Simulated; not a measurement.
Q: These are the eigenvalues of the occupied orbitals of an atom or ion with whole-number occupations (eV). All-electron calculation, scalar-relativistic Kohn-Sham, LDA (Slater exchange, VWN5 correlation), spin-polarised, spherical densities, finite nucleus; Fermi nuclear charge, rms radius of each element as measured or else 0.836 A^(1/3) + 0.57 fm. Program: a radial shooting solver on a logarithmic mesh with Libxc functionals.

1s up: -106959.7
1s down: -106959.6
2s up: -19790.34
2s down: -19790.29
2p up: -16644.89
2p down: -16644.82
3s up: -4972.472
3s down: -4972.415
3p up: -4091.130
3p down: -4091.069
3d up: -3283.237
3d down: -3283.179
4s up: -1271.904
4s down: -1271.816
4p up: -983.3884
4p down: -983.2945
4d up: -678.7697
4d down: -678.6681
4f up: -350.8097
4f down: -350.7038
5s up: -311.8794
5s down: -311.6561
5p up: -224.3220
5p down: -224.0696
5d up: -129.1117
5d down: -128.6975
6s up: -87.7133
6s down: -86.3204
6p up: -65.2230
6p down: -63.6903

Which element is it, and in what charge state? The configuration may be excited. Open shells, if any, are filled with parallel spins first.

A: Z = 89, actinium, charge +5: Ac5+ in [Hg] 6p4. The list shows which subshells hold electrons but not how many an open one holds; the 1s level, -3930.7 hartree, gives Z - s = 88.7 by -(Z - s)^2/2, which with screening and relativity narrows Z to a few neighbours, and the depths of the outer levels then fix element, charge and occupations together.

Cost: the run behind this took 0.25 s of wall time on one thread (processor not recorded).
